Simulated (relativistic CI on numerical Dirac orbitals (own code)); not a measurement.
**Electric-dipole transitions in Rf20+**

Method of calculation: Dirac-Coulomb-Breit CI, orbitals from a KLI potential per configuration, model QED (radiative potential, 1s self-energy scaled to tabulated hydrogen-like ionisation energies), unscaled Slater integrals (own radial code, finite nucleus).

Configurations in the expansion (outside the closed core [Xe] 4f14 5d10): 5f⁴6s², 5f⁶, 5f⁵6s, 5f³6s²6p, 5f⁴6s6p, 5f⁵6p, 5f³6s6p², 5f³6s²5g, 5f³6s²6d, 5f²6s²6p6d, 5f³6s²7s, 5f³6s²7d, 5f³6s²8s, 5f²6s²6p², 5f6s²6p³, 5f²6s6p³, 5f6s²5g6p², 5f6s²6p²6d, 5f6s²6p²7s. Double excitations out of closed p, d and f shells are left out; levels of such configurations are missing from the list, as are those of other unlisted configurations, and high levels can miss mixing partners.

| λ vac (nm) | Lower | Upper | A (s⁻¹) | log gf | S velocity/length |
| --- | --- | --- | --- | --- | --- |
| 35.825 | 5f⁴6s² ⁵I4 [1] | 5f⁴6s6p ⁵H°5 [337] | 2.42e+09 | -0.29 | 0.36 |
| 36.186 | 5f⁴6s² ⁵I4 [1] | 5f⁵6s ³H°4 [331] | 4.58e+08 | -1.09 | 0.36 |
| 36.391 | 5f⁴6s² ³F2 [2] | 5f⁵6s ³D°3 [386] | 6.82e+08 | -1.02 | 0.44 |
| 36.485 | 5f⁴6s² ⁵I4 [1] | 5f⁵6s ³F°4 [321] | 1.20e+09 | -0.67 | 0.34 |
| 36.642 | 5f⁴6s² ³F2 [2] | 5f⁴6s6p ⁵F°2 [379] | 2.43e+09 | -0.61 | 0.42 |
| 36.689 | 5f⁴6s² ⁵I4 [1] | 5f⁵6s ³H°4 [315] | 1.05e+09 | -0.72 | 0.44 |
| 36.734 | 5f⁴6s² ⁵I4 [1] | 5f⁵6s ³G°3 [314] | 5.02e+08 | -1.15 | 0.48 |
| 36.937 | 5f⁴6s² ³F2 [2] | 5f⁵6s ⁵P°1 [375] | 1.81e+09 | -0.95 | 0.38 |
| 37.074 | 5f⁴6s² ⁵I4 [1] | 5f⁴6s6p ⁵H°3 [306] | 3.73e+09 | -0.27 | 0.55 |
| 37.661 | 5f⁴6s² ³F2 [2] | 5f⁴6s6p ⁷G°3 [360] | 1.25e+09 | -0.73 | 0.23 |
| 38.058 | 5f⁴6s² ³F2 [2] | 5f⁵6s ³D°2 [348] | 5.76e+08 | -1.20 | 0.45 |
| 38.169 | 5f⁴6s² ³F2 [2] | 5f⁵6s ³F°3 [344] | 3.98e+08 | -1.22 | 0.32 |
| 38.896 | 5f⁴6s² ⁵I4 [1] | 5f⁴6s6p ⁷K°5 [275] | 8.04e+08 | -0.70 | 0.21 |
| 39.593 | 5f⁴6s² ⁵I4 [1] | 5f⁵6s ⁵I°5 [258] | 3.91e+08 | -1.00 | 0.21 |
| 40.030 | 5f⁴6s² ⁵I5 [3] | 5f⁵6s ³H°4 [315] | 4.44e+08 | -1.02 | 0.65 |
| 40.275 | 5f⁴6s² ⁵I5 [3] | 5f⁵6s ⁵G°6 [308] | 3.35e+08 | -0.97 | 0.22 |
| 40.610 | 5f⁴6s² ⁵I6 [4] | 5f⁵6s ⁵I°7 [351] | 2.89e+08 | -0.97 | 0.21 |
| 41.035 | 5f⁴6s² ⁵I6 [4] | 5f⁵6s ³K°7 [341] | 1.84e+08 | -1.16 | 0.25 |
| 41.221 | 5f⁴6s² ³G4 [5] | 5f⁴6s6p ⁵H°5 [337] | 4.25e+08 | -0.92 | 0.47 |
| 42.656 | 5f⁴6s² ⁵I4 [1] | 5f⁴6s6p ⁷K°4 [214] | 2.92e+08 | -1.15 | 0.33 |

Terms are leading LS components. Brackets give the number of a level in order of energy, since labels repeat. The list gives strong lines, with weight on those to low levels, among the lowest 400 of 8153 levels, so that lines to higher ones, which can be the strongest, are missing. Levels whose partners in the same complex of configurations lie outside the list can be far off, and so can their lines. Rates are taken at the computed energies, electric ones in the length gauge. A velocity-to-length ratio far from 1 marks an uncertain rate.

At this charge transitions that keep the count of f electrons are usually good to a few per cent. Terms inside the open d or f shell come out 10 to 20 % too wide with unscaled integrals. Levels that differ in their count of f electrons can be misplaced by several ten thousand cm⁻¹, since the correlation energy of f electrons is missing or only estimated; rates across such gaps can be off by orders of magnitude.

LS names give the leading component of a level, which can be under half, so a name can repeat, a term be missing and a line seem to break the LS rules.

Timing: the calculation behind this needed 14 s of wall time on one thread of AMD EPYC 7R43 (Zen 3). The host was shared with other jobs.
